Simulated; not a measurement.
At, 85 electrons, occupied as [Xe] 4f13 5d10 6s2 6p6 (not the ground configuration). All-electron calculation, scalar-relativistic Kohn-Sham, PBEsol, spin-polarised, spherical densities, finite nucleus; open shells are filled with parallel spins first (spin-orbit coupling, left out, can overturn this in heavy ions); Fermi nuclear charge, rms radius 5.5391 fm. Program: a radial shooting solver on a logarithmic mesh with Libxc functionals.

Normalised radial functions P(r) = r R(r), r in bohr:

```
   r/bohr * 5p down, o 5d up (the largest magnitude, 1.27, reaches the edge; | marks zero, & curves that meet)
0.0005919                             &
 0.000689                             &
0.0008021                             &
0.0009338                             &
 0.001087                             &
 0.001266                             &
 0.001473                             &
 0.001702                             &
 0.001981                             &
 0.002306                             &
 0.002685                             &
 0.003125                             &
 0.003638                             o*
 0.004236                             o*
 0.004931                             o*
  0.00574                             o*
 0.006683                             o *
  0.00778                             o *
 0.009057                             o *
  0.01046                             o  *
  0.01218                             o   *
  0.01418                             o   *
   0.0165                             |o   *
  0.01921                             |o    *
  0.02237                             |o     *
  0.02604                             |o     *
  0.03031                             | o     *
  0.03529                             |  o   *
  0.04108                             |   o  *
  0.04782                             |    &
  0.05568                             |  *  o
  0.06481                             *      o
  0.07485                          *  |       o
  0.08714                       *     |        o
   0.1014                    *        |        o
   0.1181                  *          |       o
   0.1375                   *         |    o
   0.1601                       *     | o
   0.1863                           o*|
   0.2169                      o      |     *
   0.2525                   o         |           *
    0.294                 o           |              *
   0.3422                 o           |             *
   0.3984                     o       |       *
   0.4638                           o*|
   0.5357                  *          |    o
   0.6236         *                   |            o
    0.726   *                         |                  o
   0.8452  *                          |                      o
   0.9839     *                       |                      o
    1.145          *                  |                    o
    1.333                 *           |                 o
    1.552                      *      |            o
    1.807                         *   |        o
    2.104                           * |    o
    2.449                            *|  o
    2.851                             *o
    3.293                             *o
    3.834                             &
    4.463                             &
    5.195                             &
    6.048                             &
    7.041                             &
    8.197                             &
```

5p down: eigenvalue -125.85 eV, 3 radial nodes at r = 0.0662, 0.190, 0.457 bohr, <r> = 0.880 bohr, 90 % of the charge inside 1.26 bohr. 5d up: eigenvalue -46.375 eV, 2 radial nodes at r = 0.174, 0.486 bohr, <r> = 1.08 bohr, 90 % of the charge inside 1.60 bohr.

Cost: the run behind this took 0.27 s (wall time) on one thread (processor not recorded).
